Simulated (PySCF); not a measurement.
PySCF was given this input:
```python
from pyscf import gto, scf, dft, solvent

mol = gto.Mole()
mol.atom = '''
    Ge   -0.000000   -0.000000   -1.525122
    I     0.000000    0.000000    0.920829
'''
mol.basis = 'def2-svp'
mol.ecp = {'I': 'def2-svp'}
mol.charge = 1
mol.spin = 0
mol.verbose = 4
mol.build()

mf = dft.RKS(mol)
mf.xc = 'm062x'
mf = mf.PCM()
mf.with_solvent.method = 'SS(V)PE'
mf.with_solvent.eps = 19.264
mf.kernel()
```

Q: What does this run give for the number of basis functions, Mulliken (on the basis functions themselves) charges in atom order, total energy, HOMO energy, nuclear repulsion energy, HOMO-LUMO gap?

A: 
```json
{
 "number_of_basis_functions": "58",
 "Mulliken (on the basis functions themselves) charges in atom order": "Ge1 0.92, I2 0.08",
 "total_energy": "-2374.1931 Eh",
 "HOMO energy": "-10.67 eV",
 "nuclear_repulsion_energy": "173.0786 Eh",
 "HOMO-LUMO gap": "7.10 eV"
}
```
